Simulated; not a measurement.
Start from `C#CF` and change one atom or group to get `[CH3][GeH2][C]#CF`.

PBE0-D4/def2-TZVP geometries, multiplicity 1.

Scalar relativity is left out up to krypton.

```csv
property,`C#CF`
HOMO–LUMO gap (PBE/def2-TZVPP) / eV,7.15
size of the dipole moment (B3LYP/def2-TZVPP) / D,0.55
size of the dipole moment (ωB97M-V/def2-TZVPP) / D,0.55
"ideal-gas entropy at 298 K and 1 bar (rigid rotor, harmonic PBE0-D4/def2-TZVP) / J/(mol·K)",229
HOMO energy (PBE/def2-TZVPP) / eV,-6.95
zero-point energy (PBE0-D4/def2-TZVP) / kJ/mol,54.1
```

(1) Give the same properties after the change, and the shifts. (An estimate is asked.)

Results:

(1) Computed: 
```csv
property,`[CH3][GeH2][C]#CF`,shift
HOMO–LUMO gap (PBE/def2-TZVPP) / eV,6.24,-0.91
size of the dipole moment (B3LYP/def2-TZVPP) / D,1.10,0.55
size of the dipole moment (ωB97M-V/def2-TZVPP) / D,1.07,0.52
"ideal-gas entropy at 298 K and 1 bar (rigid rotor, harmonic PBE0-D4/def2-TZVP) / J/(mol·K)",354,125
HOMO energy (PBE/def2-TZVPP) / eV,-6.59,0.36
zero-point energy (PBE0-D4/def2-TZVP) / kJ/mol,169.7,115.6
```

With PBE0 the HOMO rises by 0.43 eV and the LUMO falls by 0.80 eV, so the gap narrows by about 1.23 eV. PBE moves the HOMO by 0.36 eV and ωB97M-V by 0.50 eV. The zero-point energy changes by 115.6 kJ/mol with +17 modes. Dipoles are sizes alone; their direction can turn.

B3LYP here is the variant with VWN-RPA as its local correlation; programs differ in this.

Positive LUMOs are unbound, so they and the gaps depend on the basis.

Wall times of runs on species here (4 to 10 atoms): PBE0-D4/def2-TZVPP single point (2 runs), 1.6 to 6.5 s each; wB97M-V/def2-TZVPP single point (2 runs), 4.9 to 6 s each; B97M-V/def2-TZVPP single point (2 runs), 3.4 to 12 s each; PBE0-D4/def2-TZVP relaxation (2 runs), 7 to 13 s each; PBE0-D4/def2-TZVP vibrational analysis (2 runs), 20 to 80 s each. They ran on 2 to 4 threads of AMD EPYC 7R13 or Intel Xeon 6975P-C. The hosts were shared with other jobs. The program was a development build.
